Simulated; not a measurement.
Ti(C5H4CF3)Cl3 (C₆H₄Cl₃F₃Ti). The state is a singlet with charge 0. Geometry PBE-D4/def2-SVP.

```xyz
17

Ti    1.347    0.524    0.491
C    -0.668   -0.144   -0.559
C    -0.975    0.195   -1.991
F     0.091   -0.025   -2.792
F    -1.990   -0.578   -2.451
F    -1.351    1.483   -2.125
C    -0.017   -1.332   -0.112
C     0.040   -1.280    1.306
C    -0.598   -0.073    1.735
C    -1.043    0.627    0.585
H     0.405   -2.112   -0.756
H     0.535   -2.010    1.958
H    -0.678    0.277    2.771
H    -1.532    1.607    0.557
Cl    1.240    2.548   -0.383
Cl    2.890   -0.513   -0.701
Cl    2.304    0.809    2.466
```

LC-ωPBE has ω = 0.4 bohr⁻¹. Single mean-field runs in def2-TZVP are fitted with def2-universal-jkfit.

Task: Estimate the orbital energies around the gap (eV) with HF/def2-TZVP, PBE-D4/def2-SVP, PBE-D4/def2-TZVP, r2SCAN-D4/def2-TZVP, LC-ωPBE/def2-TZVP.

Result: 
```tsv
orbital	HF/def2-TZVP	PBE-D4/def2-SVP	PBE-D4/def2-TZVP	r2SCAN-D4/def2-TZVP	LC-ωPBE/def2-TZVP
HOMO−5	-13.21	-8.35	-8.52	-8.88	-12.85
HOMO−4	-12.92	-8.24	-8.38	-8.72	-12.61
HOMO−3	-12.88	-8.13	-8.28	-8.63	-12.52
HOMO−2	-11.98	-7.42	-7.61	-7.96	-11.59
HOMO−1	-10.68	-6.93	-7.06	-7.34	-10.78
HOMO	-10.54	-6.88	-7.01	-7.28	-10.72
LUMO	0.77	-3.96	-4.06	-4.07	-1.22
LUMO+1	0.85	-3.94	-4.04	-4.05	-1.18
LUMO+2	1.23	-3.81	-3.90	-3.89	-0.95
LUMO+3	1.70	-2.56	-2.67	-2.68	-0.01
LUMO+4	1.73	-2.55	-2.66	-2.67	0.00
LUMO+5	2.72	-1.08	-1.24	-1.07	1.93
```

Cost: 5 timed runs behind this (inputs of 17 atoms) needed 1.8 to 8.1 s of wall time each (median 2.8 s), on 2 threads of AMD EPYC 7R13, plus one NVIDIA H100 GPU for 4 of the runs. Of these: PBE-D4/def2-TZVP single point, 2.5 s on one NVIDIA H100 GPU, with 2 threads; PBE-D4/def2-SVP single point, 8.1 s on 2 threads. This isn't a like-for-like benchmark. The hosts and some GPUs were shared with other jobs. The program was a development build.
